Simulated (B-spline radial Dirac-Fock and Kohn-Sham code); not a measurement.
# Two-hole binding energies of Pu

System: the Pu atom, [Rn] 5f6 6d1 7s1 (not the ground configuration).

Input file task.json (cfg lists n, l and occupation; rrms is the nuclear radius in fm):

```json
{"items": [{
  "Z": 94,
  "q": 0,
  "cfg": [[1, 0, 2], [2, 0, 2], [2, 1, 6], [3, 0, 2], [3, 1, 6], [3, 2, 10], [4, 0, 2], [4, 1, 6], [4, 2, 10], [4, 3, 14], [5, 0, 2], [5, 1, 6], [5, 2, 10], [5, 3, 6], [6, 0, 2], [6, 1, 6], [6, 2, 1], [7, 0, 1]],
  "A": 244,
  "rrms": 5.8948,
  "do": ["binding", "quiet", "double"]
}]}
```

Run with: `python xray_run.py task.json out`

Calculated with a radial B-spline solver, using ΔSCF Dirac-Fock with Breit, self-energy and vacuum polarisation, finite nucleus, configuration average. U is the two-hole binding energy less the two single-hole energies, the effective repulsion of the holes after relaxation. Each two-hole energy is an average over J within one jj subconfiguration.

| holes | E(a) (eV) | E(b) (eV) | E(ab) (eV) | U (eV) |
| --- | --- | --- | --- | --- |
| 2s⁻² | 23114.8 | 23114.8 | 46557.6 | 328.0 |
| 2p3/2⁻² | 18057.6 | 18057.6 | 36430.3 | 315.0 |
| 2s⁻¹ 3p1/2⁻¹ | 23114.8 | 5559.1 | 28814.0 | 140.1 |
| 2p1/2⁻¹ 3s⁻¹ | 22268.1 | 5942.3 | 28343.2 | 132.9 |
| 2s⁻¹ 3d3/2⁻¹ | 23114.8 | 3975.4 | 27227.7 | 137.5 |
| 2p1/2⁻¹ 3d3/2⁻¹ | 22268.1 | 3975.4 | 26380.4 | 136.9 |
| 2p3/2⁻¹ 3s⁻¹ | 18057.6 | 5942.3 | 24126.4 | 126.5 |
| 2p3/2⁻¹ 3d3/2⁻¹ | 18057.6 | 3975.4 | 22172.1 | 139.1 |
| 3p1/2⁻¹ 3p3/2⁻¹ | 5559.1 | 4575.2 | 10220.8 | 86.5 |
| 3d3/2⁻¹ 3d5/2⁻¹ | 3975.4 | 3780.7 | 7856.5 | 100.3 |
| 4d3/2⁻² | 854.6 | 854.6 | 1743.4 | 34.3 |
| 4f5/2⁻¹ 4f7/2⁻¹ | 439.7 | 427.5 | ? | ? |
| 5p1/2⁻¹ 5p3/2⁻¹ | 288.0 | 225.5 | 530.4 | 16.9 |
| 5d5/2⁻² | 109.8 | 109.8 | 234.9 | 15.2 |

Problem. Give the missing two-hole energy and U.

Solution. E(ab) = 903.5 eV and U = 36.2 eV.
